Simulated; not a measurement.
Compare A (`BC[SiH](C)F`) with its isomer B (`BC(F)C[SiH3]`).

Gas-phase electronic energies from the program, PBE0-D4/def2-TZVP geometries. CCSD(T)/CBS adds triple-zeta CCSD(T) − MP2 to the extrapolated MP2 energy (def2 sets, frozen cores). Functionals use def2-TZVPP. B3LYP here is the variant with VWN-RPA as its local correlation; programs differ in this. One conformer a species, not always the lowest.

Question: Which isomer does CCSD(T)/CBS put lower? Give the gap. (Best estimate.)

Answer: Computed: A, by 302.8 kJ/mol.

Question: Give E(B) − E(A) in kJ/mol with MP2/def2-TZVPP, B3LYP-D4, r2SCAN-D4, PBE0-D4, CCSD/def2-TZVPP, B3LYP, CCSD(T)/def2-TZVPP. (An estimate is asked.)

Answer: the program gave: MP2/def2-TZVPP 309.5, B3LYP-D4 293.5, r2SCAN-D4 299.0, PBE0-D4 291.7, CCSD/def2-TZVPP 298.8, B3LYP 293.8, CCSD(T)/def2-TZVPP 296.6. None reverses the order clearly.

Largest T1 diagnostic: 0.012.

From PBE to PBE0 (25 % exact exchange), in def2-TZVPP and without D4, E(B) − E(A) moves by +8.3 kJ/mol.

Wall times of runs on species here (13 atoms): PBE0-D4/def2-TZVPP single point (2 runs), 4.2 to 6.5 s each; PBE0-D4/def2-TZVP vibrational analysis, 5.4 min. They ran on 4 threads of Arm Neoverse V1 (where recorded). Some hosts were shared with other jobs. The program was a development build.
